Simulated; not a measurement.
CrCl tetrapyrazinoporphyrazine (C24H8ClCrN16), relaxed as a quartet with UKS r2SCAN-D4/def2-SVP, starting from the force-field geometry. Force threshold 0.03 eV/Å.

Single mean-field runs in def2-SVP are fitted with def2-universal-jkfit.

Start:

```xyz
50

C     5.625    3.554   -0.752
C     5.109    4.356    0.309
N     3.858    4.023    0.839
C     3.141    2.926    0.354
C     3.662    2.128   -0.674
N     4.916    2.461   -1.234
C     2.757    1.097   -0.962
N     2.911    0.104   -1.933
C     2.011   -0.923   -2.202
N     0.733   -1.116   -1.573
C     0.162   -2.270   -2.158
N    -1.084   -2.796   -1.799
C    -1.951   -2.297   -0.810
N    -1.701   -1.189    0.030
C    -2.832   -1.033    0.882
N    -2.956   -0.047    1.848
C    -2.050    1.005    2.156
N    -0.816    1.199    1.507
C    -0.192    2.324    2.086
N     1.028    2.866    1.700
C     1.895    2.379    0.709
N     1.652    1.266   -0.109
C    -1.091    2.804    3.083
N    -0.952    3.913    3.936
C    -1.991    4.178    4.856
C    -3.128    3.341    4.912
N    -3.227    2.264    4.012
C    -2.200    2.004    3.107
C    -3.734   -2.051    0.592
N    -4.966   -2.370    1.135
C    -5.687   -3.496    0.651
C    -5.161   -4.262   -0.365
N    -3.920   -3.943   -0.924
C    -3.211   -2.846   -0.436
C     1.025   -2.744   -3.150
N     0.917   -3.841   -4.046
C     1.937   -4.120   -4.946
C     3.057   -3.258   -4.985
N     3.171   -2.189   -4.117
C     2.159   -1.927   -3.203
H     6.589    3.806   -1.171
H     5.656    5.195    0.648
H    -1.919    5.020    5.521
H    -3.919    3.552    5.605
H    -6.650   -3.744    1.082
H    -5.692   -5.103   -0.744
H     1.840   -4.943   -5.622
H     3.860   -3.486   -5.683
Cr    0.168   -0.209    0.265
Cl    1.191   -1.564    1.773
```

Q: Estimate the energy that the relaxation releases and the steps that it takes.

A: 555.1 kJ/mol, in 7 steps; 94 s on 2 threads of AMD EPYC 7R13 on a shared host and a share (18 GiB) of an NVIDIA H100 80GB HBM3. No frequencies were taken in this run, so the end may be a saddle point.

Q: Does the start keep its bonding and symmetry?

A: By distances, no bond broke or formed. The bond that changes most is N10–Cr49, from 2.13 to 1.99 Å (atoms count from 1). Point group C4v at the start, C4v at the end, both within 0.05 Å.

Q: Predict the relaxed structure.

A: 
Cartesian coordinates in Å:
```
C 5.413 3.397 -0.748
C 4.876 4.188 0.297
N 3.698 3.939 0.870
C 3.081 2.870 0.366
C 3.615 2.084 -0.673
N 4.790 2.332 -1.253
C 2.650 1.021 -0.939
N 2.820 0.090 -1.854
C 1.944 -0.861 -2.103
N 0.728 -1.076 -1.486
C 0.120 -2.184 -2.040
N -1.044 -2.711 -1.721
C -1.834 -2.230 -0.783
N -1.617 -1.131 0.025
C -2.689 -0.971 0.880
N -2.855 -0.045 1.802
C -1.982 0.910 2.047
N -0.769 1.128 1.426
C -0.157 2.233 1.984
N 1.009 2.757 1.668
C 1.795 2.281 0.725
N 1.576 1.185 -0.086
C -1.033 2.769 3.022
N -0.864 3.826 3.816
C -1.878 4.021 4.659
C -3.024 3.189 4.699
N -3.193 2.137 3.898
C -2.173 1.942 3.062
C -3.664 -2.021 0.601
N -4.847 -2.258 1.167
C -5.473 -3.318 0.657
C -4.936 -4.109 -0.388
N -3.755 -3.865 -0.957
C -3.129 -2.807 -0.439
C 0.989 -2.712 -3.088
N 0.813 -3.759 -3.893
C 1.826 -3.952 -4.737
C 2.973 -3.121 -4.777
N 3.142 -2.071 -3.974
C 2.129 -1.885 -3.127
H 6.388 3.656 -1.179
H 5.439 5.053 0.668
H -1.802 4.873 5.345
H -3.826 3.404 5.416
H -6.452 -3.572 1.081
H -5.503 -4.969 -0.765
H 1.747 -4.801 -5.427
H 3.772 -3.333 -5.497
Cr 0.091 -0.120 0.138
Cl 1.075 -1.405 1.616
```
Bond lengths: 32 × C–N 1.32 to 1.38 Å; 16 × C–C 1.41 to 1.46 Å; 4 × Cr–N 1.99 Å; 1 × Cl–Cr 2.19 Å; 8 × C–H 1.10 Å.
